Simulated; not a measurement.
Reactions of `OC1COB1F`.

Computed with an electronic-structure code on PBE0-D4/def2-TZVP structures; ΔE is electronic, products minus reactants. CBS: MP2 limit from def2 TZ/QZ plus the TZ coupled-cluster correction, frozen cores. This one scheme is used for every species, atoms too. DFT in def2-TZVPP. No spin–orbit coupling; open shells (•) take unrestricted orbitals. Spin–orbit coupling would lower the free atoms: a little for B, C, F, O. One conformer a species, not always the lowest.

```tsv
reaction	MP2/CBS(def2) (eV)	ωB97M-V (eV)	CCSD(T)/CBS(def2) (eV)
`OC1COB1F` + `C=C=C[SiH3]` → `OC1COB1[SiH3]` + `C=C=CF`	3.03	2.85	2.84
`OC1COB1F` → B• + 2 C• + F• + 4 H• + 2 O•	46.23	44.99	44.70
`OC1COB1F` + `BC[SiH](C)F` → `BB1OCC1O` + `C[SiH](F)CF`	3.31	3.16	3.15
`OC1COB1F` + SiH₄ → `OC1COB1[SiH3]` + H–F	1.67	1.79	1.65
`OC1COB1F` → `COC1OB1F`	0.91	0.90	0.92
`OC1COB1F` → `CC(=O)OBF`	-1.22	-1.24	-1.22
`OC1COB1F` → `OC1(O)CB1F`	2.28	2.22	2.28
`OC1COB1F` + BH₃ → `BB1OCC1O` + H–F	1.64	1.72	1.61
`OC1COB1F` → `B/C(O)=C(\O)F`	3.24	3.07	3.16
```

Largest T1 diagnostic: 0.015, for `CC(=O)OBF`.

Wall times of runs on species here (2 to 13 atoms): PBE0-D4/def2-TZVPP single point (14 runs), 0.15 to 4.7 s each; CCSD(T)/def2-TZVPP single point (14 runs), 0.25 s to 19 min each. They ran on 2 to 4 threads of various AMD EPYC, Arm Neoverse and Intel Xeon processors (where recorded). Some hosts were shared, and the program was a development build.
